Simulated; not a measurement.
All-electron atom: the francium ion Fr54+ in [Ar] 3d8 4s2 4p3 4f2 (not the ground configuration). All-electron calculation, Dirac Kohn-Sham, PBEsol, spin-unpolarised, spherical densities, finite nucleus; open shells fill j = l - 1/2 first; Fermi nuclear charge, rms radius 5.6951 fm. Program: a radial shooting solver on a logarithmic mesh with Libxc functionals.

Normalised radial functions P(r) = r R(r) (large component), r in bohr:

```
   r/bohr * 3p3/2, o 3d3/2 (the largest magnitude, 2.74, reaches the edge; | marks zero, & curves that meet)
0.0006522                             &
0.0008291                             &
 0.001046                             &
 0.001329                             &
  0.00169                             &
 0.002131                             &
 0.002709                             o*
 0.003444                             o*
 0.004378                             o*
 0.005521                             o *
 0.007019                             o  *
 0.008923                             o   *
  0.01125                             |o    *
  0.01431                             |o      *
  0.01819                             | o        *
  0.02312                             |  o          *
  0.02916                             |    o          *
  0.03706                             |       o       *
  0.04712                             |           o *
  0.05942                             |       *        o
  0.07554                           * |                     o
  0.09603               *             |                         o
   0.1221     *                       |                          o
    0.154  *                          |                       o
   0.1957      *                      |                 o
   0.2488               *             |          o
   0.3138                      *      |    o
   0.3989                           * |o
   0.5071                             &
   0.6446                             &
   0.8129                             &
    1.033                             &
```

3p3/2: eigenvalue -6525.2 eV, 1 radial node at r = 0.0717 bohr, <r> = 0.163 bohr, 90 % of the charge inside 0.243 bohr. 3d3/2: eigenvalue -6076.3 eV, 0 radial nodes, <r> = 0.140 bohr, 90 % of the charge inside 0.216 bohr.

Cost: the calculation behind this took 0.13 s (wall time) on one thread (processor not recorded).
